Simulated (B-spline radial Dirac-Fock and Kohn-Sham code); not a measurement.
Method: relativistic Hartree-Fock (Dirac-Fock) wave functions, averaged over the configuration. Computed with an atomic code on a B-spline grid.

**Question.** This computed X-ray form factor belongs to an atom or ion in its tabulated ground configuration. Which?

| sin θ/λ (Å⁻¹) | f₀ |
| --- | --- |
| 0.12 | 39.573 |
| 0.28 | 30.885 |
| 1.47 | 8.746 |
| 2.24 | 5.521 |
| 2.76 | 4.616 |
| 3.4 | 3.632 |
| 4.2 | 2.607 |
| 5.17 | 1.826 |
| 7.87 | 1.103 |

**Answer.** Ru⁺, with 43 electrons in [Kr] 4d7. f₀ tends to the number of electrons as s goes to zero, which the first rows give only roughly, and the rate of fall reflects the nuclear charge, 44.

**Question.** This computed X-ray form factor belongs to an atom or ion in its tabulated ground configuration. Which?

| sin θ/λ (Å⁻¹) | f₀ |
| --- | --- |
| 0.1 | 49.822 |
| 0.2 | 49.292 |
| 0.5 | 45.815 |
| 0.6 | 44.143 |
| 0.7 | 42.289 |
| 1 | 36.126 |
| 1.2 | 31.976 |
| 2.5 | 15.975 |
| 3 | 13.705 |

**Answer.** Es⁴⁹⁺, with 50 electrons in [Kr] 4d10 4f4. f₀ tends to the number of electrons as s goes to zero, which the first rows give only roughly, and the rate of fall reflects the nuclear charge, 99.
